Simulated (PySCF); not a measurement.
## Finite-field polarisability of Mn⁺ (manganese, charge +1)

[Ar] 3d5 4s1, high-spin 7S determinant. Computed with PySCF 2.14 in def2-TZVPPD, with no relativity, point nucleus. Frozen: [Ar]. Energy changes in a uniform field (μhartree):

| axis | F (au) | HF | MP2 | CCSD | CCSD(T) |
| --- | --- | --- | --- | --- | --- |
| x | 0.0022 | -98.013 | -88.346 | -89.168 | -88.997 |
| x | 0.0044 | -391.869 | -353.298 | -356.561 | -355.880 |

(1) Derive α along x at CCSD(T) from the two fields.

(2) And the mean polarisability at each level?

## Answers

(1) With ΔE = −αF²/2 − γF⁴/24, α = −(16 ΔE(F) − ΔE(2F))/(6F²) = 36.78 bohr³.

(2) HF 40.51, MP2 36.51, CCSD 36.85, CCSD(T) 36.78 bohr³.
